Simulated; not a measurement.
Task: Coulomb parameter of the 4f shell of neutral erbium in the model configuration [Xe] 4f10.5 6s2 6p1.5, as a second difference U = [E(n + 0.5) + E(n - 0.5) - 2 E(n)] / (0.5)^2 with all orbitals relaxed. "Bare": the charge of the atom changes with n. "Screened": the 6p shell takes up the change at fixed total charge, which measures U(4f,4f) + U(6p,6p) - 2 U(4f,6p). Calculated with a radial shooting solver on a logarithmic mesh with Libxc functionals: scalar-relativistic Kohn-Sham, SCAN, spin-unpolarised, spherical densities, finite nucleus; meta-GGA in the generalised Kohn-Sham scheme; Fermi nuclear charge, rms radius 5.2516 fm. Estimate both.

Result: U(bare) = 16.240 eV, U(screened by 6p) = 10.098 eV, against the Slater integral F0(4f,4f) = 33.758 eV with frozen orbitals. The step up makes a negative ion, whose loosely bound charge lowers the bare value.

Timing: 5 timed runs behind this took 0.17 to 0.23 s of wall time each (median 0.19 s), on one thread of Arm Neoverse V2. The hosts were shared with other jobs.
